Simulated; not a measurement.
`C[BH][ZnH]` + CH₃OH → `C[O][ZnH]` + `BC` at 298.15 K and 1 bar (cleavage of the Zn–B bond).

Computed with an electronic-structure code on PBE0-D4/def2-TZVP structures; ΔE is electronic, products minus reactants. CCSD(T)/CBS is the MP2 limit (def2-TZVPP, def2-QZVPP) plus CCSD(T) − MP2 in def2-TZVPP, frozen cores. This one scheme is used for every species. Scalar relativity is left out up to krypton.

```tsv
species	CCSD(T)/CBS energy (Eh)	H − E (kJ/mol)	S (J/(mol·K))
`C[BH][ZnH]`	-1844.18606	157.8	304.4
CH₃OH	-115.61712	146.3	238.2
`C[O][ZnH]`	-1893.99751	140.1	300.0
`BC`	-65.83255	158.6	247.5
```

H − E and S are ideal-gas, rigid-rotor, harmonic terms from PBE0-D4/def2-TZVP, for one conformer and one mirror image of each species. 1 Eh = 2625.50 kJ/mol, R = 8.31446 J/(mol·K).

Q: By hand: ΔE, ΔH, ΔS and ΔG.

A: ΔE = (-1893.99751) + (-65.83255) − (-1844.18606) − (-115.61712) = -0.02688 Eh = -70.6 kJ/mol. Δ(H − E) = 140.1 + 158.6 − 157.8 − 146.3 = -5.4, so ΔH = -76.0 kJ/mol. ΔS = 300.0 + 247.5 − 304.4 − 238.2 = 4.9 J/(mol·K). ΔG = -76.0 − 298.15 × (4.9)/1000 = -77.5 kJ/mol.

Q: By hand: the equilibrium constant, and the temperature at which ΔG would vanish if ΔH and ΔS stayed fixed.

A: log₁₀ K = −ΔG/(RT ln 10) = 13.6. ΔH and −TΔS have one sign here, so there is no such temperature.

The number of gas molecules stays the same, so ΔS is small and ΔH decides. A doubt of 5 kJ/mol in ΔE shifts log₁₀ K by 0.9 here. Other conformers and mirror images would add mixing entropy, several J/(mol·K) or more a flexible species. These are equilibria of isolated gas molecules and say nothing of rates. Largest T1 diagnostic: 0.017 (customary marks: 0.02 for closed shells, 0.045 for open ones).

ΔS is within the doubt of such terms, so its sign, and with it that verdict, could turn.

Wall-clock times of runs on species here (6 to 8 atoms): PBE0-D4/def2-TZVPP single point (4 runs), 1.2 to 3.1 s each on 2 threads; CCSD(T)/def2-TZVPP single point (2 runs), 6.5 to 7 s each on 2 threads; CCSD(T)/def2-QZVPP single point (2 runs), 6.5 to 87 s each on 2 threads, plus one NVIDIA H100 GPU for one of the runs; PBE0-D4/def2-TZVP vibrational analysis (4 runs), 29 s to 1.7 min each on 2 threads. They ran on AMD EPYC 7R13 or Arm Neoverse V1 (where recorded). Some hosts and some GPUs were shared, and the program was a development build.
